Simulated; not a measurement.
Results of a calculation; reference values are marked as such.
Mo4+, 38 electrons, occupied as [Kr] 4d2.

Code: a radial shooting solver on a logarithmic mesh with Libxc functionals. Model: scalar-relativistic Kohn-Sham, PW91, spin-polarised, spherical densities, finite nucleus; open shells are filled with parallel spins first (spin-orbit coupling, left out, can overturn this in heavy ions); Fermi nuclear charge, rms radius 4.4091 fm.

Energy parts (hartree):
total: -4046.03646
kinetic: 4171.84872
electron-nucleus: -9682.73329
Hartree: 1587.59369
exchange-correlation: -122.74559

Orbitals (lengths in bohr, moments of r in powers of bohr; <r^-3> diverges for s and p1/2):
| orbital | occ. | eigenvalue (hartree) | <r^-3> |
|---|---|---|---|
| 1s down | 1 | -730.3467 | - |
| 1s up | 1 | -730.3464 | - |
| 2s up | 1 | -104.7164 | - |
| 2s down | 1 | -104.7055 | - |
| 2p up | 3 | -93.81692 | 2552 |
| 2p down | 3 | -93.80879 | 2552 |
| 3s up | 1 | -19.30941 | - |
| 3s down | 1 | -19.30346 | - |
| 3p up | 3 | -15.73794 | 425.1 |
| 3p down | 3 | -15.73125 | 425.0 |
| 3d up | 5 | -9.92705 | 56.48 |
| 3d down | 5 | -9.91679 | 56.47 |
| 4s up | 1 | -4.11998 | - |
| 4s down | 1 | -4.06033 | - |
| 4p up | 3 | -3.14332 | 64.61 |
| 4p down | 3 | -3.07834 | 65.49 |
| 4d up | 2 | -1.73477 | 5.623 |
| 4d down | 0 | -1.66673 | 5.633 |

The highest occupied level is 4d up at -47.206 eV. Spin moment in Bohr magnetons: 2. Summed over all electrons, <r^2> = 21.69 bohr^2, which gives a Langevin (diamagnetic) susceptibility term of -17.2 x 10^-6 cm^3/mol. For comparison, the ionisation energy in NIST's Atomic Spectra Database is 54.42 eV (semi-empirical). In exact Kohn-Sham theory the highest level is minus the ionisation energy, but local and semilocal functionals leave it too shallow, through self-interaction and a potential that decays too fast; potentials with the right tail come closer. The electron density at the nucleus is 9.269e+04 e/bohr^3 (large components only). The spin density at the nucleus is -2.049 e/bohr^3 (1s -0.016, 2s -0.514, 3s 0.257, 4s -1.776).

Time and hardware: the calculation behind this took 0.19 s of wall time on one thread (processor not recorded).
